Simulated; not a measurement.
All-electron atom: the nobelium ion No43+ in [Kr] 4d10 4f13. Method: scalar-relativistic Kohn-Sham, PBE, spin-unpolarised, spherical densities, point nucleus; computed with a radial shooting solver on a logarithmic mesh with Libxc functionals.

Normalised radial functions P(r) = r R(r), r in bohr:

r	3d	4s	4f
0.001637	0.0006	0.5348	0.0000
0.002081	0.0012	0.5875	0.0000
0.002645	0.0022	0.6323	0.0000
0.003362	0.0041	0.6615	0.0000
0.004274	0.0076	0.6646	0.0000
0.005434	0.0140	0.6287	0.0001
0.006908	0.0259	0.5387	0.0002
0.008781	0.0474	0.3804	0.0005
0.01116	0.0856	0.1456	0.0011
0.01419	0.1522	-0.1592	0.0026
0.01804	0.2646	-0.5013	0.0060
0.02312	0.4543	-0.8185	0.0140
0.02939	0.7373	-0.9767	0.0308
0.03736	1.1397	-0.8599	0.0653
0.0475	1.6569	-0.3888	0.1328
0.06038	2.2308	0.3694	0.2565
0.07676	2.7301	1.1225	0.4648
0.09758	2.9687	1.4047	0.7794
0.124	2.7893	0.8458	1.1903
0.1577	2.1896	-0.4464	1.6259
0.2005	1.3792	-1.7741	1.9471
0.2548	0.6633	-2.3227	1.9964
0.324	0.2290	-1.8882	1.7026
0.4118	0.0525	-1.0156	1.1623
0.5236	0.0072	-0.3506	0.6003
0.6656	0.0005	-0.0718	0.2168
0.8461	0.0000	-0.0077	0.0490

3d: eigenvalue -6404.4 eV, 0 radial nodes, <r> = 0.121 bohr, 90 % of the charge inside 0.187 bohr. 4s: eigenvalue -3576.3 eV, 3 radial nodes at r = 0.0126, 0.0541, 0.146 bohr, <r> = 0.266 bohr, 90 % of the charge inside 0.379 bohr. 4f: eigenvalue -2130.8 eV, 0 radial nodes, <r> = 0.279 bohr, 90 % of the charge inside 0.421 bohr.

The run behind this took 0.12 s of wall time on one thread (processor not recorded).
